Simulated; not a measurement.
Geometry optimisation, RKS PBE0-D4/def2-SVP.

input.yaml

```yaml
crystal:
  periodic: [false, false, false]
  atoms:
    - { symbol: C, position_ang: [0.5265, -2.2018, -0.3508] }
    - { symbol: Sn, position_ang: [0.2474, -0.4901, 0.9603] }
    - { symbol: "N", position_ang: [1.52042, -0.62511, 2.62167] }
    - { symbol: C, position_ang: [1.02848, -1.71917, 3.45596] }
    - { symbol: B, position_ang: [0.59234, -0.3069, 3.85636] }
    - { symbol: F, position_ang: [-0.20453, 0.61917, 4.67404] }
    - { symbol: H, position_ang: [1.2687, -2.8482, 0.0486] }
    - { symbol: H, position_ang: [-0.4533, -2.6699, -0.4638] }
    - { symbol: H, position_ang: [0.8044, -1.7775, -1.3182] }
    - { symbol: H, position_ang: [-1.43723, -0.44257, 1.46924] }
    - { symbol: H, position_ang: [0.6125, 0.99545, 0.06801] }
    - { symbol: H, position_ang: [0.30432, -2.37327, 3.04852] }
    - { symbol: H, position_ang: [1.98064, -2.07684, 4.12069] }
basis:
  gaussian: { orbitals: def2-SVP }
hamiltonian:
  xc: pbe0
  dispersion: d4
relax:
  f_tol: 0.015
  max_steps: 40
```

Run as:

```bash
$ dft run input.yaml --threads 2 --pin off --max-ram 3072MiB --backend cpu --events-out ev --progress --plain --runs-dir out
```

Task: Where does it end, and by what steps?

Result: The run ended unconverged. The force dipped under the threshold on the way, but the program's further checks kept it going. After 39 steps the energy has fallen by 2.082 eV; F6 moved furthest, 1.75 Å.

```
step  energy less start (eV)  largest force component (eV/Å)  accepted
   0                  0.0000                           4.022       yes
   2                 -1.6645                           2.606       yes
   4                 -1.8910                           0.781       yes
   6                 -1.9918                           0.798       yes
   8                 -2.0540                           0.131       yes
  10                 -2.0556                           0.391       yes
  12                 -2.0589                           0.246       yes
  14                 -2.0601                           0.090        no
  16                 -2.0606                           0.044       yes
  18                 -2.0613                           0.092       yes
  20                 -2.0624                           0.087       yes
  22                 -2.0645                           0.117       yes
  24                 -2.0662                           0.094       yes
  26                 -2.0683                           0.039       yes
  28                 -2.0697                           0.022       yes
  30                 -2.0719                           0.105       yes
  32                 -2.0743                           0.154       yes
  34                 -2.0794                           0.011       yes
  36                 -2.0758                           0.333        no
  38                 -2.0812                           0.122       yes
  39                 -2.0819                           0.032       yes
```

```xyz
13
Properties=species:S:1:pos:R:3
C 0.768 -2.040 -0.349
Sn -0.289 -0.568 0.794
N 0.520 -0.631 2.674
C 0.808 -1.737 3.669
B 1.090 -0.238 3.841
F 1.531 0.808 4.512
H 0.790 -2.985 0.214
H 0.268 -2.211 -1.314
H 1.799 -1.706 -0.530
H -1.954 -0.956 0.956
H -0.058 1.032 0.232
H -0.072 -2.228 4.114
H 1.590 -2.457 3.379
```

Run time: 4 min on 2 threads of Arm Neoverse V1, with other jobs on the host, peak memory 0.39 GiB.
